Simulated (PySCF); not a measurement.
Gas-phase XPS of BMe2(malonaldehydate), computed

Compound: BMe2(malonaldehydate), C5H9BO2.
Cartesian coordinates in Å at the PBE0-D3(BJ)/def2-SVP level; atoms count from 1:
```xyz
17
C5H9BO2 angstrom
B      0.4085   -0.0191    0.5049
C      0.4584   -0.0826    2.0946
H     -0.5458   -0.1600    2.5434
H      0.9387    0.8191    2.5071
H      1.0437   -0.9511    2.4366
C      1.7877    0.0208   -0.3035
H      1.6490    0.0846   -1.3966
H      2.3836   -0.8834   -0.0982
H      2.3947    0.8879    0.0038
O     -0.4283    1.2368    0.0903
C     -1.2319    1.2160   -0.8861
C     -1.6205    0.0553   -1.5534
C     -1.2201   -1.1521   -0.9833
O     -0.4164   -1.2442   -0.0109
H     -1.6621    2.1905   -1.1663
H     -2.3274    0.0856   -2.3799
H     -1.6403   -2.1048   -1.3423
```

Computed with delta-SCF UKS SCAN, pcX-2 on the ionised atom, pcseg-1 elsewhere, spin-free X2C in PySCF 2.14.0. These are vertical core ionisation energies against the vacuum level, from separate self-consistent calculations with and without the core hole.

Give the core binding energies atom by atom.

```csv
atom(s),environment,level,binding energy (eV),above the level's lowest (eV),count
O10/O14,oxygen bonded to B and C,O 1s,538.80,0.00,2
C12,carbon bonded to 2 C and H,C 1s,290.81,+1.64,1
C2/C6,carbon bonded to B and 3 H,C 1s,289.17,0.00,2
B1,boron bonded to 2 C and 2 O,B 1s,195.87,0.00,1
```

Lowest listed C 1s: C2/C6, bonded to 3 H and B. Highest, 1.64 eV above it: C12, bonded to 2 C and H.

Which photon energy gives electrons from C 1s of C12 a kinetic energy of 200 eV, and what is their de Broglie wavelength?

hν = 290.81 + 200 = 490.81 eV, recoil neglected; λ = 12.264 Å/√(E/eV) = 0.87 Å.

What is the longest wavelength that can ionise C 1s of C12 vertically?

λ = hc/E = 12398.42 eV Å / 290.81 eV = 42.634 Å.

One atom of each set of topologically equivalent atoms was ionised and stands for the set; in this conformer not all members are related by symmetry, and their own values weren't computed. The list is incomplete; no value stands for C 1s of C11, C13 (hole states with ⟨S²⟩ of 1 or more are left out). Geometry: PBE0-D3(BJ)/def2-SVP, one conformer, isolated molecule.

Cost: the PySCF run behind this (17 atoms in its input) took 49 s of wall time on one thread of Intel Xeon 6975P-C, with a peak memory of 0.76 GiB. The host was shared, so the time is rough.
